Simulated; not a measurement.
`C=C[SiH]([SiH3])Cl` → 2 C• + Cl• + 7 H• + 2 Si•  (atomization)

Calculated with an electronic-structure code (gas phase, PBE0-D4/def2-TZVP geometries, no zero-point term in ΔE). CCSD(T)/CBS adds triple-zeta CCSD(T) − MP2 to the extrapolated MP2 energy (def2 sets, frozen cores). This one scheme is used for every species, atoms too. For atomizations the MP2-based limit and the directly extrapolated one differ by several kJ/mol either way, and by 10 to 25 for some Ge, Se and Sn compounds, so smaller differences from it don't rank the levels. Functionals use def2-TZVPP. B3LYP here is the variant with VWN-RPA as its local correlation; programs differ in this. HSE06 is defined as in plane-wave codes. No spin–orbit coupling; open shells (•) take unrestricted orbitals. Spin–orbit coupling would lower the free atoms: a little for C, Cl, Si. One conformer a species, not always the lowest.

```
             level  ΔE (kJ/mol)  difference from CCSD(T)/CBS
       LDA (SPW92)       4685.0                        494.9
            PBE-D4       4220.2                         30.1
         revPBE-D4       4144.8                        -45.3
         r2SCAN-D4       4198.3                          8.2
           PBE0-D4       4185.4                         -4.7
          B3LYP-D4       4182.5                         -7.6
        r2SCANh-D4       4181.6                         -8.5
        r2SCAN0-D4       4158.2                        -31.9
          HSE06-D4       4187.7                         -2.4
          BHLYP-D4       4111.9                        -78.2
           ωB97X-V       4208.6                         18.5
           ωB97M-V       4195.6                          5.5
            B2PLYP       4130.9                        -59.2
          PBE-QIDH       4163.0                        -27.1
               PBE       4189.8                         -0.3
            revPBE       4062.6                       -127.5
            r2SCAN       4190.6                          0.5
              PBE0       4159.2                        -30.9
             B3LYP       4133.3                        -56.8
           r2SCANh       4173.3                        -16.8
           r2SCAN0       4149.0                        -41.1
             HSE06       4163.1                        -27.0
             BHLYP       4071.5                       -118.6
         CAM-B3LYP       4162.8                        -27.3
           LC-ωPBE       4145.5                        -44.6
       HF/def2-SVP       3171.6                      -1018.5
      MP2/def2-SVP       3952.3                       -237.8
     CCSD/def2-SVP       3901.3                       -288.8
  CCSD(T)/def2-SVP       3941.6                       -248.5
     HF/def2-TZVPP       3177.6                      -1012.5
    MP2/def2-TZVPP       4110.9                        -79.2
SCS-MP2/def2-TZVPP       4113.0                        -77.1
   CCSD/def2-TZVPP       4028.4                       -161.7
CCSD(T)/def2-TZVPP       4082.5                       -107.6
     HF/def2-QZVPP       3183.3                      -1006.8
    MP2/def2-QZVPP       4174.6                        -15.5
SCS-MP2/def2-QZVPP       4184.3                         -5.8
      HF/CBS(def2)       3184.2                      -1005.9
     MP2/CBS(def2)       4218.4                         28.3
    CCSD/CBS(def2)       4135.9                        -54.2
       CCSD(T)/CBS       4190.1                            0
```

Largest T1 diagnostic among the species: 0.012.

At CCSD(T), def2-SVP lies −248.4 kJ/mol from the extrapolated value and def2-TZVPP −107.5 kJ/mol: correlation converges slowly with the basis, and small sets miss more of it in the bonded molecule than in its fragments. From PBE to PBE0 (25 % exact exchange), in def2-TZVPP and without D4, ΔE moves by −30.6 kJ/mol: exact exchange takes away binding that semilocal exchange gives to molecules.

Wall-clock times of runs on species here (12 atoms): revPBE-D4/def2-TZVPP single point, 1.7 s; LC-wPBE/def2-TZVPP single point, 2.9 s; BHLYP-D4/def2-TZVPP single point, 4 s; B97M-V/def2-TZVPP single point, 6.5 s; MP2/def2-QZVPP single point, 21 s; PBE0-D4/def2-TZVP vibrational analysis, 2.4 min. They ran on 4 threads of Intel Xeon Platinum 8581C. The hosts were shared with other jobs. The program was a development build.
